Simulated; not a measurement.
The numbers below are computed, except where a source is named.
Coherent X-ray form factor from a spherical all-electron density. Level of theory: scalar-relativistic Kohn-Sham, B86b exchange with PBE correlation, spin-polarised, spherical densities, finite nucleus; Fermi nuclear charge, rms radius of each element as measured or else 0.836 A^(1/3) + 0.57 fm (a radial shooting solver on a logarithmic mesh with Libxc functionals).

| sin(theta)/lambda (1/angstrom) | f0 (electrons) |
|---|---|
| 0.05 | 82.027 |
| 0.1 | 79.383 |
| 0.15 | 75.712 |
| 0.2 | 71.656 |
| 0.25 | 67.633 |
| 0.3 | 63.822 |
| 0.4 | 56.957 |
| 0.5 | 51.022 |
| 0.6 | 45.942 |
| 0.8 | 37.930 |
| 1 | 31.823 |
| 1.25 | 25.775 |
| 1.5 | 21.200 |
| 2 | 15.840 |

The species is in the configuration that NIST lists as its ground one. Which atom or ion scatters so?

Answer. The astatine ion At2+, [Hg] 6p3. Extrapolating in s^2 from the first two rows gives f0(0) = 82.9, near the electron count 83; among species with that count, the fall with angle is slower the higher Z, and the table is that of Z = 85; from so few rows the species is fixed only to a neighbour or two.

The run behind this took 0.42 s (wall time) on one thread (processor not recorded).
